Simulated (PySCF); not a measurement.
Delta-SCF ions had no search for a lower state. 

Z-matrix (Å, degrees):
```
C
C 1 1.3581
O 2 1.3640 1 109.89
H 2 1.0805 1 132.61 3 179.99
H 1 1.0823 2 125.74 4 -0.01
C 3 1.4284 2 110.40 4 -179.99
C 6 1.3870 3 103.36 2 -0.02
H 7 1.0824 6 123.87 3 -179.99
```
Charge -1, spin multiplicity 1.

Question: What HOMO, total energy and vertical detachment energy (Delta-SCF) does M06-2X/def2-TZVPD // B3LYP-D3(BJ)/def2-TZVPD (PySCF 2.14.0) give?

Answer: 
```yaml
HOMO: -1.43 eV
total_energy: -229.3827 Ha
vertical detachment energy (Delta-SCF): 2.13 eV
```
